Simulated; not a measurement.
`C[AsH]C[SiH3]` and `[SiH3]C[AsH2]` differ in one atom or group.

PBE0-D4/def2-TZVP geometries, multiplicity 1. Each molecule was computed in one conformer, which needn't be the lowest.

Scalar relativity is left out up to krypton.

```json
{"property": "ideal-gas entropy at 298 K and 1 bar (rigid rotor, harmonic PBE0-D4/def2-TZVP) / J/(mol·K)", "`C[AsH]C[SiH3]`": "369"}
{"property": "HOMO energy (B3LYP/def2-TZVPP) / eV", "`C[AsH]C[SiH3]`": "-6.76"}
{"property": "HOMO–LUMO gap (PBE/def2-TZVPP) / eV", "`C[AsH]C[SiH3]`": "5.33"}
{"property": "HOMO–LUMO gap (B3LYP/def2-TZVPP) / eV", "`C[AsH]C[SiH3]`": "6.79"}
{"property": "HOMO–LUMO gap (ωB97M-V/def2-TZVPP) / eV", "`C[AsH]C[SiH3]`": "10.96"}
{"property": "LUMO energy (ωB97M-V/def2-TZVPP) / eV", "`C[AsH]C[SiH3]`": "1.85"}
```

(1) Give the same properties after the change, and the shifts. (Best estimate.)

## Answers

(1) The calculation gave: 
| property | `[SiH3]C[AsH2]` | shift |
| --- | --- | --- |
| ideal-gas entropy at 298 K and 1 bar (rigid rotor, harmonic PBE0-D4/def2-TZVP) / J/(mol·K) | 327 | -42 |
| HOMO energy (B3LYP/def2-TZVPP) / eV | -7.02 | -0.26 |
| HOMO–LUMO gap (PBE/def2-TZVPP) / eV | 5.31 | -0.02 |
| HOMO–LUMO gap (B3LYP/def2-TZVPP) / eV | 6.78 | -0.01 |
| HOMO–LUMO gap (ωB97M-V/def2-TZVPP) / eV | 10.96 | 0.00 |
| LUMO energy (ωB97M-V/def2-TZVPP) / eV | 1.64 | -0.21 |

The zero-point energy changes by -77.0 kJ/mol with -9 modes. Modes under 60 cm⁻¹, often nearly free rotors, make the harmonic entropy too high.

B3LYP here is the variant with VWN-RPA as its local correlation; programs differ in this.

Positive LUMOs are unbound, so they and the gaps depend on the basis.

Wall times of runs on species here (10 to 13 atoms): PBE0-D4/def2-TZVPP single point (2 runs), 5.5 to 6 s each; B97M-V/def2-TZVPP single point (2 runs), 12 to 16 s each; wB97M-V/def2-TZVPP single point (2 runs), 15 to 20 s each; PBE0-D4/def2-TZVP relaxation (2 runs), 27 to 64 s each; PBE0-D4/def2-TZVP vibrational analysis (2 runs), 3.5 to 3.7 min each. They ran on 2 to 4 threads of Arm Neoverse V1 or virtual AMD Turin. The hosts were shared, so the times are rough. The program was a development build.
